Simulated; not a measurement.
Values are calculated unless marked as measured or tabulated.
Q: Db I, 105 electrons, occupied as [Rn] 5f14 6d(3/2: 4, 5/2: 0) 7s1 (not the ground configuration). Level of theory: Dirac Kohn-Sham, BLYP, spin-unpolarised, spherical densities, finite nucleus; Fermi nuclear charge, rms radius 5.96 fm (estimated from 0.836 A^(1/3) + 0.57 fm) (a radial shooting solver on a logarithmic mesh with Libxc functionals).

Spin-orbit splittings of the eigenvalues, e(l+1/2) - e(l-1/2), with zeta = 2 splitting/(2l+1) and mean radii in bohr:

| shell | occ. | splitting (eV) | zeta (eV) | <r> j=l-1/2 | <r> j=l+1/2 |
|---|---|---|---|---|---|
| 2p | 6 | 7573 | 5049 | 0.03592 | 0.04809 |
| 3p | 6 | ? | ? | 0.1111 | 0.1328 |
| 3d | 10 | 332.0 | 132.8 | 0.1136 | 0.1197 |
| 4p | 6 | 500.2 | 333.5 | 0.2531 | 0.2937 |
| 4d | 10 | 85.91 | 34.36 | 0.2862 | 0.2974 |
| 4f | 14 | 24.53 | 7.010 | 0.2781 | 0.2835 |
| 5p | 6 | 135.4 | 90.25 | 0.5283 | 0.6118 |
| 5d | 10 | 19.72 | 7.889 | 0.6597 | 0.6871 |
| 5f | 14 | 3.326 | 0.9504 | 0.8910 | 0.9186 |
| 6p | 6 | 22.41 | 14.94 | 1.224 | 1.503 |
| 6d | 4 | 0.9709 | 0.3883 | 2.582 | 2.961 |

Estimate the 3p splitting.

A: 1804 eV (zeta = 1202 eV).

Cost: the calculation behind this took 0.3 s of wall time on one thread (processor not recorded).
